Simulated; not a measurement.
Series [Mn(IV)(acac)2X2]: vertical EA (eV) at several levels, gas phase, relaxed structures. Sets without diffuse functions give affinities that are too small. The spins of the ions were chosen, not always searched. Names give formal oxidation states. The structures are stationary points that may keep the symmetry of their start. Remarks come from the PBE and PBE0 runs and from stability tests at other levels; not every state was tested. A HOMO above zero means that the electron is unbound at that level and held by the basis, or that self-interaction error raises the level; the energy of removing that electron tells which.

```tsv
species	state	geometry	r2SCAN-D4/def2-TZVP	PBE0-D4/def2-TZVP	remarks
trans-MnBr2(acac)2 (C10H14Br2MnO4)	quartet to quintet	PBE-D4/def2-SVP	2.11	2.69	spin-contaminated (⟨S²⟩ up to 3.92), HOMO above zero (-1 quintet)
cis-MnF2(acac)2 (C10H14F2MnO4)	quartet to quintet	PBE-D4/def2-SVP	1.38	1.97	HOMO above zero (-1 quintet)
trans-Mn(OH)2(acac)2 (C10H16MnO6)	quartet to quintet	PBE-D4/def2-SVP	1.18	1.79	HOMO above zero (-1 quintet)
```

**Question.** Estimate the column for PBE-D4/def2-TZVP.

**Answer.** trans-MnBr2(acac)2 (C10H14Br2MnO4) 1.75; cis-MnF2(acac)2 (C10H14F2MnO4) 1.21; trans-Mn(OH)2(acac)2 (C10H16MnO6) 0.96.

Over the 3 species that have every level, the mean is 1.31 at PBE-D4/def2-TZVP, 1.55 at r2SCAN-D4/def2-TZVP, 2.15 at PBE0-D4/def2-TZVP.

Run times: 24 timed runs behind this (inputs of 31 to 33 atoms) took 8.5 s to 2.4 min of wall time each (median 18 s), on 2 to 8 threads of AMD EPYC 7R13 or Intel Xeon 6975P-C, plus one NVIDIA H100 GPU for 17 of the runs. The hosts and some GPUs were shared with other jobs. The program was a development build.
